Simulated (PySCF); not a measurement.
Cards and structures have been mixed up. Pair them.

Structures:
1. `CN(C)P1C=C1`
2. `C[SiH2][Si@H](Cl)CCl`
3. `CO[C@H]1CC=CS1`

Card P (geometry GFN2-xTB):
- Rotational constants A, B, C: 1.527, 0.982, 0.632 GHz
- Static isotropic polarisability (CAM-B3LYP/def2-SVPD): 106.5 au
- Strongest line among the 8 lowest singlet transitions (TDDFT CAM-B3LYP/def2-SVPD): S2 at 6.85 eV (181 nm, f = 0.062)
- Dipole moment (CAM-B3LYP/def2-SVPD): 1.06 D
- HOMO energy (CAM-B3LYP/def2-SVPD): -9.35 eV
- Isotropic shieldings of nuclei other than C and H, by class (GIAO PBE0/pcSseg-1): 359 (1 Si), 426 (1 Si), 942 (1 Cl), 995 (1 Cl) ppm

Card Q (geometry GFN2-xTB):
- Rotational constants A, B, C: 3.907, 1.899, 1.419 GHz
- Static isotropic polarisability (PBE0/def2-SVPD): 82.2 au
- Lowest triplet excitation (Tamm–Dancoff) (TDA PBE0/def2-SVPD): 3.74 eV
- 13C chemical shifts (computed TMS as zero) by class (GIAO PBE0/pcSseg-1): 133.3 (1 C), 123.8 (1 C), 97.7 (1 C), 57.8 (1 C), 48.1 (1 C) ppm
- Point group: C1

Card R (geometry GFN2-xTB):
* Rotational constants A, B, C: 5.367, 2.238, 1.938 GHz
* Static isotropic polarisability (B3LYP/def2-SVPD): 80.0 au
* Point group: Cs
* 13C chemical shifts (computed TMS as zero) by class (GIAO PBE0/pcSseg-1): 145.3 (2 C), 40.5 (2 C) ppm
* Isotropic shieldings of nuclei other than C and H, by class (GIAO PBE0/pcSseg-1): 213 (1 N), 465 (1 P) ppm

All species are isolated and taken at one optimised geometry, non-relativistic unless stated. Electronic properties by PySCF. NMR classes are plain means over equivalent atoms (diastereotopic ones count apart unless rotation or inversion swaps them), as if these changed places fast.

Q: Which card belongs to which structure?

A: P = 2, Q = 3, R = 1. What ties each card to its structure:
- 1 (card R), C4H8NP, monoisotopic mass 101.0 u, 6 heavy atoms: 4 C in 2 classes; point group Cs; the least shielded carbon (145.3 ppm) is an alkene CH carbon; an asymmetric top with C = 1.938 GHz, the highest such constant on the cards; polarisability 80.0 au for 54 electrons.
- 2 (card P), C2H8Cl2Si2, monoisotopic mass 158.0 u, 6 heavy atoms: an asymmetric top with C = 0.632 GHz, the lowest such constant on the cards; polarisability 106.5 au for 82 electrons; dipole 1.06 D.
- 3 (card Q), C5H8OS, monoisotopic mass 116.0 u, 7 heavy atoms: 5 C in 5 classes; the least shielded carbon (133.3 ppm) is an alkene CH carbon; an asymmetric top with C = 1.419 GHz; polarisability 82.2 au for 62 electrons.

Wall time of the runs: TDDFT B3LYP/def2-SVPD (14 atoms), 22 s; TDDFT PBE0/def2-SVPD (15 atoms), 35 s; PBE0/pcSseg-1 NMR shielding (3 runs, 14 to 15 atoms), 24 to 58 s each; TDDFT CAM-B3LYP/def2-SVPD (14 atoms), 89 s. They ran on one thread of Arm Neoverse V1 or Arm Neoverse V2 (where recorded). Each time covers all that its run computed. Some hosts were shared with other jobs.
